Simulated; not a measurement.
A CCSD(T) single point on `N=[C]1[AlH][CH]1F`.

```yaml
crystal:
  periodic: [false, false, false]
  atoms:
    - {symbol: N, position_ang: [-1.107903, 0.304522, 1.477807]}
    - {symbol: C, position_ang: [-0.347986, -0.234145, 0.625482]}
    - {symbol: Al, position_ang: [1.526946, -0.365118, 0.169612]}
    - {symbol: C, position_ang: [-0.139538, -0.085167, -0.843071]}
    - {symbol: F, position_ang: [-0.825921, 0.847387, -1.572326]}
    - {symbol: H, position_ang: [-1.842121, 0.863211, 1.028324]}
    - {symbol: H, position_ang: [3.096177, -0.300958, 0.351100]}
    - {symbol: H, position_ang: [-0.267553, -1.086733, -1.292625]}
basis:
  gaussian: {orbitals: def2-SVP}
correlation: {method: ccsd_t}
```

```sh
$ dft run in.yaml --threads 2 --pin off --events-out ev --progress --plain --max-ram 4352MiB
```

Output of the program, abridged:

```
Functional definition: HF
876 factors; integrals over basis functions are off by at most 1.3e-3 eV
mean field evaluation 1: about -12864.1502 eV, gradient 3.6e1 eV
mean field evaluation 2: about -12864.2644 eV, gradient 3.6e1 eV
mean field evaluation 4: about -12868.0799 eV, gradient 4.5e0 eV
mean field evaluation 8: about -12868.2127 eV, gradient 6.6e-1 eV
mean field evaluation 32: about -12857.7749 eV, gradient 7.4e0 eV
mean field -12868.21941025 eV, -472.8983409343 hartree, gradient 3.7e-6 eV, S^2 0.000000; 0 other end points of the search recorded, 0 dependent functions left out
9 core orbitals not correlated: weight in the atoms' cores, before any rotation towards them, 1.000 or more for the frozen orbitals, at most 0.000 for the correlated occupied ones
reference -12868.21941025 eV, -472.8983409343 hartree; 13, 13 occupied and 67, 67 virtual orbitals, 876 factors
second order -18.14884682 eV of doubles, -0.00000000 eV of singles
cycle   1  -18.34613826 eV  change   -2.0e-1 eV  update   1.2e-1
cycle   2  -18.86869216 eV  change   -5.2e-1 eV  update   3.8e-2
cycle   3  -19.02213367 eV  change   -1.5e-1 eV  update   2.3e-2
cycle   4  -19.01784951 eV  change    4.3e-3 eV  update   7.1e-3
cycle   5  -19.01384609 eV  change    4.0e-3 eV  update   4.4e-3
cycle   6  -19.01479339 eV  change   -9.5e-4 eV  update   1.9e-3
cycle   7  -19.01432567 eV  change    4.7e-4 eV  update   1.0e-3
cycle   8  -19.01406426 eV  change    2.6e-4 eV  update   4.8e-4
cycle   9  -19.01421456 eV  change   -1.5e-4 eV  update   2.3e-4
cycle  10  -19.01427115 eV  change   -5.7e-5 eV  update   1.0e-4
cycle  11  -19.01423557 eV  change    3.6e-5 eV  update   5.1e-5
cycle  12  -19.01426375 eV  change   -2.8e-5 eV  update   2.8e-5
cycle  13  -19.01426858 eV  change   -4.8e-6 eV  update   1.1e-5
perturbative correction -0.66275078 eV, -0.0243556419 hartree
Total energy: -12887.89642961 eV, -473.6214580582 hartree
```

Run time 6.5 s (2 threads of an Intel Xeon Platinum 8375C on a shared host); peak host memory 0.41 GiB.

Correlation energy per correlated electron: -0.757 eV. T1 diagnostic: 0.0175.
